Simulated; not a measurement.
# Molecular dynamics of H₄C₁₉

input.yaml

```yaml
accuracy: low
crystal:
  lattice:
    - [7.398, 0.0, 0.0]
    - [-3.699, 6.406856, 0.0]
    - [0.0, 0.0, 11.0]
  atoms:
    - { symbol: C, position: [-0.00039516, -0.00018942, 0.06201273] }
    - { symbol: C, position: [0.22344925, 0.11170784, 0.0619751] }
    - { symbol: C, position: [0.00177464, 0.33333948, 0.06255942] }
    - { symbol: C, position: [0.22124252, 0.44307723, 0.06257295] }
    - { symbol: C, position: [-0.00014647, 0.66451822, 0.0622137] }
    - { symbol: C, position: [0.22317151, 0.77617736, 0.06224691] }
    - { symbol: C, position: [0.33510379, 2.133e-05, 0.06215125] }
    - { symbol: C, position: [0.55456727, 0.10975512, 0.06248846] }
    - { symbol: C, position: [0.33317141, 0.33115996, 0.06238471] }
    - { symbol: C, position: [0.55652337, 0.44284196, 0.06254232] }
    - { symbol: C, position: [0.33290509, 0.66643996, 0.0625507] }
    - { symbol: C, position: [0.55676935, 0.77837325, 0.06256349] }
    - { symbol: C, position: [0.66650347, -0.0021755, 0.06255012] }
    - { symbol: C, position: [0.88984645, 0.10949432, 0.06236954] }
    - { symbol: C, position: [0.66625888, 0.33311681, 0.06255885] }
    - { symbol: C, position: [0.89011128, 0.44504051, 0.06252081] }
    - { symbol: C, position: [0.66845178, 0.66670361, 0.062453] }
    - { symbol: C, position: [0.88791946, 0.77641398, 0.06214104] }
    - { symbol: C, position: [0.08362667, 0.92727828, 0.37026689] }
    - { symbol: H, position: [0.08193355, 1.06918125, 0.34328677] }
    - { symbol: H, position: [-0.05927692, 0.79010568, 0.33797848] }
    - { symbol: H, position: [0.21943776, 0.92838503, 0.32972069] }
    - { symbol: H, position: [0.09226515, 0.92166163, 0.46952868] }
basis:
  ecutwfc: 420.0
kpoints:
  mp_grid: { grid: [2, 2, 1] }
hamiltonian:
  xc: pbe
  dispersion: d3bj
scf:
  occupations: { method: fermi_dirac, width: 0.02 }
  lower_state_search: "off"
md:
  timestep: 0.5
  n_steps: 170
  ensemble: nvt_langevin
  temperature: 500.0
  initial_velocities: maxwell_boltzmann
  seed: 461462
  friction: 0.005
```

Command:

```bash
$ dft run input.yaml --threads 1 --pin off --max-ram 3072MiB --backend cpu --events-out ev --progress --plain --runs-dir out
```

It starts from a relaxed structure.

Output, in part (step lines):

```
md step     0: t =     0.00 fs  T =   478.3 K  F+E_penalty+E_count = -4834.00021422 eV  E_kin = 1.421860 eV  (8 SCF iters)
md step     1: t =     0.50 fs  T =   470.8 K  F+E_penalty+E_count = -4833.98201531 eV  E_kin = 1.399710 eV  (8 SCF iters)
md step     2: t =     1.00 fs  T =   461.6 K  F+E_penalty+E_count = -4833.92979523 eV  E_kin = 1.372364 eV  (8 SCF iters)
md step     3: t =     1.50 fs  T =   439.0 K  F+E_penalty+E_count = -4833.84965370 eV  E_kin = 1.305156 eV  (8 SCF iters)
md step     4: t =     2.00 fs  T =   411.9 K  F+E_penalty+E_count = -4833.75159689 eV  E_kin = 1.224591 eV  (8 SCF iters)
md step     5: t =     2.50 fs  T =   383.2 K  F+E_penalty+E_count = -4833.64595761 eV  E_kin = 1.139321 eV  (5 SCF iters)
md step     6: t =     3.00 fs  T =   353.4 K  F+E_penalty+E_count = -4833.54115116 eV  E_kin = 1.050615 eV  (5 SCF iters)
md step     7: t =     3.50 fs  T =   317.3 K  F+E_penalty+E_count = -4833.44411264 eV  E_kin = 0.943204 eV  (5 SCF iters)
[... lines left out ...]
md step   170: t =    85.00 fs  T =   406.2 K  F+E_penalty+E_count = -4833.37639605 eV  E_kin = 1.207501 eV  (8 SCF iters)
```

The steps, from the saved trajectory:

| time (fs) | T (K) | potential energy less start (eV) |
| --- | --- | --- |
| 0.0 | 478 | 0.000 |
| 2.5 | 383 | 0.354 |
| 5.0 | 226 | 0.786 |
| 7.5 | 188 | 0.924 |
| 10.0 | 263 | 0.674 |
| 12.5 | 275 | 0.617 |
| 15.0 | 259 | 0.665 |
| 17.5 | 235 | 0.747 |
| 20.0 | 260 | 0.720 |
| 22.5 | 320 | 0.619 |
| 25.0 | 321 | 0.715 |
| 27.5 | 292 | 0.814 |
| 30.0 | 320 | 0.826 |
| 32.5 | 396 | 0.689 |
| 35.0 | 330 | 0.818 |
| 37.5 | 290 | 0.985 |
| 40.0 | 269 | 1.047 |
| 42.5 | 282 | 0.999 |
| 45.0 | 341 | 0.853 |
| 47.5 | 346 | 0.808 |
| 50.0 | 378 | 0.722 |
| 52.5 | 388 | 0.679 |
| 55.0 | 328 | 0.829 |
| 57.5 | 292 | 0.976 |
| 60.0 | 288 | 0.992 |
| 62.5 | 348 | 0.817 |
| 65.0 | 379 | 0.760 |
| 67.5 | 384 | 0.675 |
| 70.0 | 316 | 0.813 |
| 72.5 | 272 | 0.926 |
| 75.0 | 269 | 0.966 |
| 77.5 | 313 | 0.866 |
| 80.0 | 341 | 0.708 |
| 82.5 | 340 | 0.729 |
| 85.0 | 406 | 0.624 |

All steps were run. The mean temperature of the second half is 33 % below the set value. A run of 0.085 ps of so small a system gives no equilibrium averages. Limits of this set-up: coarse k mesh, slab without dipole correction, low accuracy level.

Mean squared displacements from the first frame to the last, about the centre of mass: C 0.03 Å², H 1.47 Å².

Last frame:

```xyz
23
Lattice="7.3980 0.0000 0.0000 -3.6990 6.4069 0.0000 0.0000 0.0000 11.0000" Properties=species:S:1:pos:R:3
C 0.125 -0.102 0.725
C 1.348 0.610 0.721
C -1.147 2.029 0.714
C 0.134 2.722 0.751
C -2.368 4.137 0.722
C -1.135 4.888 0.699
C 2.536 -0.119 0.636
C 3.798 0.543 0.634
C 1.337 2.013 0.642
C 2.609 2.741 0.658
C 0.107 4.196 0.714
C 1.330 4.904 0.698
C 5.056 -0.081 0.718
C 6.246 0.618 0.720
C 3.815 2.025 0.560
C 5.027 2.733 0.648
C 2.599 4.159 0.661
C 3.827 4.884 0.696
C -3.217 6.394 4.237
H -3.130 7.502 4.160
H -3.073 5.853 3.295
H -2.388 6.106 4.872
H -4.091 6.101 4.809
```

Time of the run: 12 min on 1 thread of Arm Neoverse V2 (shared host), peak memory 0.68 GiB.
